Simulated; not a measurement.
`[SiH3]B1C[SiH2]O1` + `[CH3][Sn]([F])([F])[Br]` → `BrB1C[SiH2]O1` + `[CH3][Sn]([F])([F])[SiH3]`  (redistribution)

Gas-phase electronic energies from the program, PBE0-D4/def2-TZVP geometries. CCSD(T)/CBS adds triple-zeta CCSD(T) − MP2 to the extrapolated MP2 energy (def2 sets, frozen cores). Functionals use def2-TZVPP. B3LYP here is the variant with VWN-RPA as its local correlation; programs differ in this. def2 core potentials past Kr. For Br, Sn outer-core shells are correlated without core-valence functions, which leaves a few kJ/mol of doubt a bond. Scalar relativity is left out up to krypton.

`[SiH3]B1C[SiH2]O1`:

```xyz
12

Si    0.165   -0.293    2.209
B    -0.077    0.154    0.248
C     0.352   -0.671   -1.065
Si   -0.442    0.820   -1.833
O    -0.684    1.297   -0.216
H     1.613   -0.496    2.498
H    -0.359    0.751    3.130
H    -0.525   -1.580    2.511
H     1.427   -0.807   -1.195
H    -0.139   -1.637   -1.187
H    -1.737    0.663   -2.543
H     0.406    1.799   -2.558
```

`[CH3][Sn]([F])([F])[Br]`:

Cartesian coordinates in Å:
```
C -0.422 -0.923 0.708
Sn 0.327 0.622 -0.514
F 2.175 0.928 -0.167
F 0.317 0.106 -2.347
Br -0.769 2.802 -0.402
H -1.468 -1.092 0.457
H 0.166 -1.819 0.514
H -0.326 -0.623 1.750
```

`BrB1C[SiH2]O1`:

Cartesian coordinates in Å:
```
Br -2.007 1.698 -1.514
B -0.656 0.606 -0.711
C -0.485 0.136 0.799
Si 0.992 -0.662 -0.008
O 0.382 0.081 -1.421
H -1.278 -0.511 1.175
H -0.309 0.938 1.516
H 1.015 -2.137 -0.153
H 2.345 -0.150 0.317
```

`[CH3][Sn]([F])([F])[SiH3]`:

```xyz
11

C    -0.899   -1.090   -1.556
Sn    0.199   -0.572    0.180
F    -0.529   -1.676    1.580
F     1.943   -1.342   -0.084
Si    0.583    1.744    1.216
H    -0.831   -2.172   -1.675
H    -0.473   -0.597   -2.429
H    -1.942   -0.798   -1.439
H    -0.737    2.326    1.567
H     1.423    1.576    2.424
H     1.264    2.600    0.214
```

```
          level  ΔE (kcal/mol)
        ωB97X-V           -7.2
            PBE           -8.7
          B3LYP           -7.7
CCSD/def2-TZVPP           -8.1
```

Q: What does CCSD(T)/CBS give? (An estimate is asked.)

A: the program gave: -7.3 kcal/mol. The listed levels differ from it by 0.1, -1.4, -0.4, -0.8 kcal/mol.

Largest T1 diagnostic among the species: 0.014.

In def2-TZVPP, CCSD(T) changes the Hartree–Fock value by −3.5 kcal/mol (the triples alone add −0.2 kcal/mol) and MP2 changes it by −4.8 kcal/mol.

CCSD(T)/CBS has its own doubt, a few kJ/mol and more with outer-core shells, so smaller differences from it don't rank the levels.

Wall-clock times of runs on species here (8 to 12 atoms): PBE0-D4/def2-TZVPP single point (4 runs), 3.4 to 5 s each on 2 to 4 threads; wB97X-V/def2-TZVPP single point (4 runs), 9 to 12 s each on 2 to 4 threads; PBE0-D4/def2-TZVP relaxation (4 runs), 12 to 33 s each on 2 to 4 threads, plus one NVIDIA H100 GPU for one of the runs; PBE0-D4/def2-TZVP vibrational analysis (2 runs), 2.5 to 2.6 min each on 4 threads; CCSD(T)/def2-TZVPP single point (4 runs), 3.8 s to 5.5 min each on 2 to 4 threads, plus one NVIDIA H100 GPU for one of the runs. They ran on various AMD EPYC and Arm Neoverse processors (where recorded). Some hosts and some GPUs were shared with other jobs. The program was a development build.
